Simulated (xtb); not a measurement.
xtb input (GFN1-xTB):

```bash
xtb mol.xyz --gfn 1 --opt tight --chrg 0 --uhf 1
```
mol.xyz:
```
2

Ba    -0.00000000    -0.00000000    -0.62886067
Cl     0.00000000     0.00000000     2.07154102
```

Output:

```
-----------------------------------------------------------
     |                   =====================                   |
     |                           x T B                           |
     |                   =====================                   |
     |                         S. Grimme                         |
     |          Mulliken Center for Theoretical Chemistry        |
     |                    University of Bonn                     |
      -----------------------------------------------------------

   xtb is free software: you can redistribute it and/or modify it under
   the terms of the GNU Lesser General Public License as published by
   the Free Software Foundation, either version 3 of the License, or
   (at your option) any later version.

   xtb is distributed in the hope that it will be useful,
   but WITHOUT ANY WARRANTY; without even the implied warranty of
   MERCHANTABILITY or FITNESS FOR A PARTICULAR PURPOSE.  See the
   GNU Lesser General Public License for more details.

   Cite this work as:
   * C. Bannwarth, E. Caldeweyher, S. Ehlert, A. Hansen, P. Pracht,
     J. Seibert, S. Spicher, S. Grimme, WIREs Comput. Mol. Sci., 2020, 11,
     e01493. DOI: 10.1002/wcms.1493

   for GFN2-xTB:
   * C. Bannwarth, S. Ehlert and S. Grimme., J. Chem. Theory Comput., 2019,
     15, 1652-1671. DOI: 10.1021/acs.jctc.8b01176
   for GFN1-xTB:
   * S. Grimme, C. Bannwarth, P. Shushkov, J. Chem. Theory Comput., 2017,
     13, 1989-2009. DOI: 10.1021/acs.jctc.7b00118
   for GFN0-xTB:
   * P. Pracht, E. Caldeweyher, S. Ehlert, S. Grimme, ChemRxiv, 2019, preprint.
     DOI: 10.26434/chemrxiv.8326202.v1
   for GFN-FF:
   * S. Spicher and S. Grimme, Angew. Chem. Int. Ed., 2020, 59, 15665-15673.
     DOI: 10.1002/anie.202004239

   for ALPB and GBSA implicit solvation:
   * S. Ehlert, M. Stahn, S. Spicher, S. Grimme, J. Chem. Theory Comput.,
     2021, 17, 4250-4261. DOI: 10.1021/acs.jctc.1c00471

   for ddCOSMO and CPCM-X implicit solvation:
   * M. Stahn, S. Ehlert, S. Grimme, J. Phys. Chem. A,
     2023, XX, XXXX-XXXX. DOI: 10.1021/acs.jpca.3c04382

   for DFT-D4:
   * E. Caldeweyher, C. Bannwarth and S. Grimme, J. Chem. Phys., 2017,
     147, 034112. DOI: 10.1063/1.4993215
   * E. Caldeweyher, S. Ehlert, A. Hansen, H. Neugebauer, S. Spicher,
     C. Bannwarth and S. Grimme, J. Chem. Phys., 2019, 150, 154122.
     DOI: 10.1063/1.5090222
   * E. Caldeweyher, J.-M. Mewes, S. Ehlert and S. Grimme, Phys. Chem. Chem. Phys.
     2020, 22, 8499-8512. DOI: 10.1039/D0CP00502A

   for sTDA-xTB:
   * S. Grimme and C. Bannwarth, J. Chem. Phys., 2016, 145, 054103.
     DOI: 10.1063/1.4959605

   in the mass-spec context:
   * V. Asgeirsson, C. Bauer and S. Grimme, Chem. Sci., 2017, 8, 4879.
[...]
      -------------------------------------------------------------
                  HL-Gap            0.0761252 Eh            2.0715 eV
             Fermi-level           -0.2991073 Eh           -8.1391 eV

 SCC (total)                   0 d,  0 h,  0 min,  0.002 sec
 SCC setup                      ...        0 min,  0.000 sec (  2.775%)
 Dispersion                     ...        0 min,  0.000 sec (  0.816%)
 classical contributions        ...        0 min,  0.000 sec (  0.353%)
 integral evaluation            ...        0 min,  0.001 sec ( 40.286%)
 iterations                     ...        0 min,  0.000 sec ( 14.660%)
 molecular gradient             ...        0 min,  0.001 sec ( 36.426%)
 printout                       ...        0 min,  0.000 sec (  4.136%)

         :::::::::::::::::::::::::::::::::::::::::::::::::::::
         ::                     SUMMARY                     ::
         :::::::::::::::::::::::::::::::::::::::::::::::::::::
         :: total energy              -4.819368344124 Eh    ::
         :: gradient norm              0.000148308774 Eh/a0 ::
         :: HOMO-LUMO gap              2.071472025918 eV    ::
         ::.................................................::
         :: SCC energy                -4.821207535373 Eh    ::
         :: -> electrostatic           0.033530433502 Eh    ::
         :: repulsion energy           0.002343936830 Eh    ::
         :: dispersion energy         -0.000504745581 Eh    ::
         :: halogen bond corr.         0.000000000000 Eh    ::
         :: add. restraining           0.000000000000 Eh    ::
         :: total charge              -0.000000000000 e     ::
         :::::::::::::::::::::::::::::::::::::::::::::::::::::

           -------------------------------------------------
          |                Property Printout                |
           -------------------------------------------------

    * Orbital Energies and Occupations

         #    Occupation            Energy/Eh            Energy/eV
      -------------------------------------------------------------
         1        2.0000           -0.8177612             -22.2524
         2        2.0000           -0.4318053             -11.7500
         3        2.0000           -0.4300006             -11.7009
         4        2.0000           -0.4300006             -11.7009
         5        1.0000           -0.2808512              -7.6424 (HOMO)
         6                         -0.2047260              -5.5709 (LUMO)
         7                         -0.2047260              -5.5709
         8                         -0.1970999              -5.3634
         9                         -0.1527131              -4.1555
        10                         -0.1527131              -4.1555
        11                         -0.1136879              -3.0936
        12                         -0.1136879              -3.0936
        13                          0.0090523               0.2463
        14                          0.0468696               1.2754
        15                          0.0468696               1.2754
        16                          0.0480841               1.3084
       ...                                ...                  ...
        18                          0.0495257               1.3477
      -------------------------------------------------------------
                  HL-Gap            0.0761252 Eh            2.0715 eV
             Fermi-level           -0.2991073 Eh           -8.1391 eV

  Mulliken/CM5 charges         n(s)   n(p)   n(d)
     1Ba    0.63372  0.72392   1.028  0.039  0.299
     2Cl   -0.63372 -0.72392   1.939  5.695 -0.000

Wiberg/Mayer (AO) data.
largest (>0.10) Wiberg bond orders for each atom

 ---------------------------------------------------------------------------
     #   Z sym  total        # sym  WBO       # sym  WBO       # sym  WBO
 ---------------------------------------------------------------------------
     1  56 Ba   0.692 --     2 Cl   0.692
     2  17 Cl   0.692 --     1 Ba   0.692
 ---------------------------------------------------------------------------

Topologies differ in total number of bonds
Writing topology from bond orders to xtbtopo.mol

 dipole moment from electron density (au)
     X       Y       Z
  -0.0000   0.0000  -4.2737  total (Debye):   10.863

           -------------------------------------------------
          |                Geometry Summary                 |
           -------------------------------------------------

      molecular mass/u    :      172.7798292
   center of mass at/Å    :        0.0000000       0.0000000      -0.0963086
  moments of inertia/u·Å² :        0.0000000E+00   0.2167545E+03   0.2167545E+03
rotational constants/cm⁻¹ :             Infinity   0.7777292E-01   0.7777292E-01

 * 1 selected distances

     #   Z          #   Z                                           value/Å
     0   0          0   0                                         0.0000000 (max)

 * 0 distinct bonds (by element types)

   Z      Z             #   av. dist./Å        max./Å        min./Å
Note: The following floating-point exceptions are signalling: IEEE_DIVIDE_BY_ZERO IEEE_DENORMAL
normal termination of xtb

optimized geometry written to: xtbopt.xyz

           -------------------------------------------------
          | TOTAL ENERGY               -4.819368344124 Eh   |
          | GRADIENT NORM               0.000148308774 Eh/α |
          | HOMO-LUMO GAP               2.071472025918 eV   |
           -------------------------------------------------

------------------------------------------------------------------------
------------------------------------------------------------------------
 total:
 SCF:
 ANC optimizer:
```
